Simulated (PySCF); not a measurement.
Worked example: chemical shift, span and skew from a shielding tensor

Al(F)(OH)2(OH2) (AlFH4O3), SMILES O.[OH][Al]([OH])[F] (of its parts, which are bonded in the computed structure), neutral, multiplicity 1. Atoms are numbered in the order given.

```xyz
9

Al     0.1962    -0.1242    -0.1283
F      1.2834     1.1198     0.1996
O      0.6703    -1.7265     0.2191
H      1.4523    -1.9487     0.7304
O     -0.9571     0.1294    -1.3896
H     -0.9953    -0.3574    -2.2157
O     -1.1866     0.5596     1.1090
H     -1.8659     0.7116     0.4199
H     -0.9049     1.4318     1.4301
```
Charge 0, spin multiplicity 1.

The structure is a stationary point at B3LYP-D3(BJ)/def2-SVP. The structure was generated by enumeration; whether it is a known compound was not checked. The values are those of a single conformer.

GIAO shieldings from B3LYP/pcSseg-1 run with PySCF, non-relativistic, no solvent. The symmetric part of the tensor of F2 has the principal values 329.7, 340.2, 455.5 ppm. The same nucleus in CFCl3 has σ = 161.7 ppm at this level (PySCF, at its B3LYP-D3(BJ)/def2-TZVP geometry).

Problem. Work out the isotropic shielding, the ¹⁹F shift against CFCl3, the span and the skew.

Solution. 
σ(iso) = (σ11 + σ22 + σ33)/3 = 375.1 ppm. δ = σ(ref) − σ(iso) = 161.7 − (375.1) = -213.4 ppm.
Span Ω = σ33 − σ11 = 125.8 ppm. Skew κ = 3(σ(iso) − σ22)/Ω = 0.83. Tumbling in solution averages the tensor to δ; in a static solid the shielding alone would spread this spin-1/2 line over Ω.
